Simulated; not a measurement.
Values are calculated unless marked as measured or tabulated.
Isoelectronic series with 15 electrons, all held in the configuration [Ne] 3s2 3p3, which need not be the ground one along the series. Level of theory: scalar-relativistic Kohn-Sham, PBE, spin-polarised, spherical densities, finite nucleus; open shells are filled with parallel spins first (spin-orbit coupling, left out, can overturn this in heavy ions); Fermi nuclear charge, rms radius of each element as measured or else 0.836 A^(1/3) + 0.57 fm (a radial shooting solver on a logarithmic mesh with Libxc functionals). Total energies (hartree) and orbital eigenvalues (Ry):

ion	E (hartree)	3p up	3s down	3s up
Zr25+	-3180.04759	-91.92931	-96.75239	-98.00795
Cd33+	-4738.85857	-151.6607	-159.1207	-160.7050
Ba41+	-6637.8273	-226.6275	-238.0434	-239.9641
Gd49+	-8898.6693	-317.2847	-334.6832	-336.9500
Hf57+	-11549.7458	-424.1888	-450.5988	-453.2239
Hg65+	-14628.2484	-548.0054	-587.8848	-590.8816
Ra73+	-18183.1924	-689.5207	-749.3751	-752.7584
Cm81+	-22282.3440	-849.6529	-939.0476	-942.8315
Rf89+	-27018.8926	-1029.472	-1162.520	-1166.715
Cn97+	-32528.5190	-1230.219	-1428.085	-1432.692

Time and hardware: 10 timed runs behind this needed 0.15 to 0.17 s of wall time each (median 0.15 s), on one thread (processor not recorded).
